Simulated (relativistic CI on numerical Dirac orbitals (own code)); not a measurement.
**Hs40+: computed level list**

Method of calculation: Dirac-Coulomb-Breit CI, orbitals from a KLI potential per configuration, a model potential for QED, unscaled Slater integrals (own radial code, finite nucleus).

Configurations in the expansion (outside the closed core [Kr] 4d10): 4f¹⁴5s²5p⁶, 4f¹⁴5s²5p⁵5d, 4f¹⁴5s²5p⁵5f, 4f¹⁴5s5p⁶5d, 4f¹⁴5s²5p⁵5g, 4f¹⁴5s5p⁶5f, 4f¹⁴5s²5p⁵6s, 4f¹⁴5s5p⁶5g, 4f¹⁴5s²5p⁵6p, 4f¹⁴5s²5p⁵6d, 4f¹⁴5s5p⁶6s, 4f¹³5s²5p⁶5d, 4f¹⁴5s²5p⁵6f, 4f¹⁴5s5p⁶6p, 4f¹⁴5p⁶5d5f, 4f¹⁴5p⁶5d², 4f¹⁴5p⁵5d³, 4f¹⁴5p⁵5d²5f, 4f¹⁴5p⁵5d²5g, 4f¹⁴5p⁵5d²6s, 4f¹⁴5p⁶5f², 4f¹⁴5p⁵5d5f², 4f¹⁴5p⁵5f³, 4f¹⁴5p⁵5f²5g, 4f¹⁴5p⁵5f²6s, 4f¹⁴5p⁶5g², 4f¹⁴5p⁵5d5g², 4f¹⁴5p⁵5f5g², 4f¹⁴5p⁵5g³, 4f¹⁴5p⁵5g²6s. Double excitations out of closed p, d and f shells are left out; levels of such configurations are missing from the list, as are those of other unlisted configurations, and high levels can miss mixing partners. These lack a partner that the ground configuration has and come out too high: 4f¹⁴5s²5p⁵6p, 4f¹⁴5s²5p⁵6d, 4f¹³5s²5p⁶5d, 4f¹⁴5s²5p⁵6f.

| No. | Configuration | Term | J | E (eV) | % | Landé g |
| --- | --- | --- | --- | --- | --- | --- |
| 1 | 4f¹⁴5s²5p⁶ | ¹S | 0 | 0.000 | 100 |  |
| 2 | 4f¹⁴5s²5p⁵5d | ³P° | 0 | 147.948 | 100 |  |
| 3 | 4f¹⁴5s²5p⁵5d | ³P° | 1 | 152.675 | 67 | 1.174 |
| 4 | 4f¹⁴5s²5p⁵5d | ³F° | 3 | 154.433 | 55 | 1.067 |
| 5 | 4f¹⁴5s²5p⁵5d | ³D° | 2 | 155.549 | 54 | 1.072 |
| 6 | 4f¹⁴5s²5p⁵5d | ³F° | 4 | 185.052 | 100 | 1.246 |
| 7 | 4f¹⁴5s²5p⁵5d | ¹D° | 2 | 187.216 | 47 | 1.202 |
| 8 | 4f¹⁴5s²5p⁵5d | ³D° | 3 | 191.646 | 70 | 1.230 |
| 9 | 4f¹⁴5s²5p⁵5d | ¹P° | 1 | 207.350 | 56 | 0.974 |
| 10 | 4f¹⁴5s²5p⁵5d | ³F° | 2 | 354.132 | 73 | 0.764 |
| 11 | 4f¹⁴5s²5p⁵5d | ³D° | 1 | 368.970 | 44 | 0.840 |
| 12 | 4f¹⁴5s²5p⁵5f | ³D | 1 | 380.425 | 98 | 0.496 |
| 13 | 4f¹⁴5s²5p⁵5f | ³D | 2 | 385.104 | 66 | 1.000 |
| 14 | 4f¹⁴5s²5p⁵5f | ³G | 4 | 386.400 | 56 | 1.036 |
| 15 | 4f¹⁴5s²5p⁵5f | ³F | 3 | 388.654 | 54 | 1.010 |
| 16 | 4f¹⁴5s²5p⁵5d | ³P° | 2 | 388.731 | 46 | 1.279 |
| 17 | 4f¹⁴5s²5p⁵5d | ³F° | 3 | 390.540 | 43 | 1.107 |
| 18 | 4f¹⁴5s²5p⁵5f | ³G | 5 | 393.129 | 100 | 1.197 |
| 19 | 4f¹⁴5s²5p⁵5f | ¹F | 3 | 395.357 | 48 | 1.126 |
| 20 | 4f¹⁴5s²5p⁵5f | ³F | 4 | 398.793 | 70 | 1.172 |
| 21 | 4f¹⁴5s²5p⁵5f | ¹D | 2 | 401.862 | 64 | 0.942 |
| 22 | 4f¹⁴5s²5p⁵6s | ³P° | 2 | 462.410 | 100 | 1.497 |
| 23 | 4f¹⁴5s²5p⁵6s | ¹P° | 1 | 464.542 | 66 | 1.164 |
| 24 | 4f¹⁴5s5p⁶5d | ³D | 1 | 470.115 | 98 | 0.495 |
| 25 | 4f¹⁴5s5p⁶5d | ³D | 2 | 472.097 | 68 | 1.109 |
| 26 | 4f¹⁴5s5p⁶5d | ³D | 3 | 502.045 | 98 | 1.325 |
| 27 | 4f¹⁴5s5p⁶5d | ¹D | 2 | 508.143 | 70 | 1.046 |
| 28 | 4f¹⁴5s²5p⁵6p | ³P | 1 | 514.370 | 49 | 1.515 |
| 29 | 4f¹⁴5s²5p⁵6p | ³D | 2 | 515.335 | 50 | 1.161 |
| 30 | 4f¹⁴5s²5p⁵5g | ³F° | 2 | 579.676 | 99 | 0.664 |
| 31 | 4f¹⁴5s²5p⁵5g | ³F° | 3 | 582.472 | 75 | 1.017 |
| 32 | 4f¹⁴5s²5p⁵5g | ³H° | 6 | 583.330 | 100 | 1.164 |
| 33 | 4f¹⁴5s²5p⁵5g | ³H° | 5 | 583.581 | 55 | 1.022 |
| 34 | 4f¹⁴5s²5p⁵5g | ³G° | 4 | 585.909 | 48 | 1.119 |
| 35 | 4f¹⁴5s²5p⁵5g | ¹G° | 4 | 586.971 | 55 | 0.961 |
| 36 | 4f¹⁴5s²5p⁵5f | ³G | 3 | 587.719 | 73 | 0.822 |
| 37 | 4f¹⁴5s²5p⁵5g | ³G° | 5 | 588.688 | 69 | 1.138 |
| 38 | 4f¹⁴5s²5p⁵5g | ¹F° | 3 | 589.115 | 59 | 0.899 |
| 39 | 4f¹⁴5s²5p⁵5f | ³F | 2 | 593.429 | 44 | 0.886 |
| 40 | 4f¹⁴5s²5p⁵5f | ³D | 3 | 597.974 | 53 | 1.199 |
| 41 | 4f¹⁴5s²5p⁵5f | ³G | 4 | 598.147 | 40 | 1.081 |
| 42 | 4f¹⁴5s²5p⁵6p | ¹P | 1 | 604.735 | 55 | 1.319 |
| 43 | 4f¹⁴5s²5p⁵6p | ³D | 3 | 604.897 | 100 | 1.330 |
| 44 | 4f¹⁴5s²5p⁵6p | ³P | 2 | 607.636 | 67 | 1.331 |
| 45 | 4f¹⁴5s²5p⁵6p | ¹S | 0 | 612.961 | 63 |  |
| 46 | 4f¹⁴5s²5p⁵6s | ³P° | 0 | 664.547 | 96 |  |
| 47 | 4f¹⁴5s²5p⁵6s | ³P° | 1 | 665.902 | 65 | 1.326 |
| 48 | 4f¹⁴5s²5p⁵6d | ³P° | 0 | 683.450 | 96 |  |
| 49 | 4f¹⁴5s²5p⁵6d | ³P° | 1 | 685.264 | 61 | 1.132 |
| 50 | 4f¹⁴5s²5p⁵6d | ³F° | 3 | 685.604 | 53 | 1.061 |
| 51 | 4f¹⁴5s²5p⁵6d | ³D° | 2 | 687.111 | 54 | 1.076 |
| 52 | 4f¹⁴5s²5p⁵6d | ³F° | 4 | 701.340 | 98 | 1.247 |
| 53 | 4f¹⁴5s²5p⁵6d | ¹D° | 2 | 702.292 | 40 | 1.117 |
| 54 | 4f¹⁴5s5p⁶5f | ³F° | 2 | 703.001 | 83 | 0.745 |
| 55 | 4f¹⁴5s²5p⁵6d | ¹P° | 1 | 703.117 | 63 | 1.037 |
| 56 | 4f¹⁴5s5p⁶5f | ³F° | 3 | 703.280 | 69 | 1.067 |
| 57 | 4f¹⁴5s²5p⁵6d | ³D° | 3 | 704.109 | 67 | 1.227 |
| 58 | 4f¹⁴5s5p⁶5f | ³F° | 4 | 710.419 | 96 | 1.244 |
| 59 | 4f¹⁴5s5p⁶5f | ¹F° | 3 | 714.308 | 75 | 1.018 |
| 60 | 4f¹⁴5s²5p⁵6p | ³D | 1 | 717.433 | 73 | 0.663 |
| 61 | 4f¹⁴5s²5p⁵6p | ³P | 0 | 723.481 | 63 |  |
| 62 | 4f¹³5s²5p⁶5d | ³P° | 2 | 744.010 | 62 | 1.336 |
| 63 | 4f¹³5s²5p⁶5d | ³H° | 5 | 745.860 | 50 | 1.029 |
| 64 | 4f¹³5s²5p⁶5d | ³F° | 3 | 747.859 | 43 | 1.142 |
| 65 | 4f¹³5s²5p⁶5d | ³G° | 4 | 748.891 | 45 | 1.067 |
| 66 | 4f¹³5s²5p⁶5d | ³H° | 4 | 774.886 | 83 | 0.830 |
| 67 | 4f¹³5s²5p⁶5d | ³P° | 1 | 775.724 | 48 | 0.989 |
| 68 | 4f¹³5s²5p⁶5d | ³F° | 2 | 776.803 | 59 | 0.847 |
| 69 | 4f¹⁴5s5p⁶6s | ³S | 1 | 778.979 | 96 | 1.970 |
| 70 | 4f¹³5s²5p⁶5d | ³G° | 3 | 779.135 | 72 | 0.840 |

Energies count from the lowest computed level; ° marks odd parity.

The mean weight of the leading LS term, summed over parents, in these 70 levels is 68 %, and that of the leading jj configuration (from the same eigenvectors) 96 %, so jj coupling describes them better and the LS labels are nominal.

At this charge energies of transitions that change n are usually good to better than 1 %, and those within a shell (Δn = 0) to a few per cent.

LS names give the leading component of a level, which can be under half, so a name can repeat, a term be missing and a line seem to break the LS rules.

Cost: the run behind this took 4.9 s of wall time on one thread of Intel Xeon 6975P-C (Granite Rapids). The host was shared with other jobs.
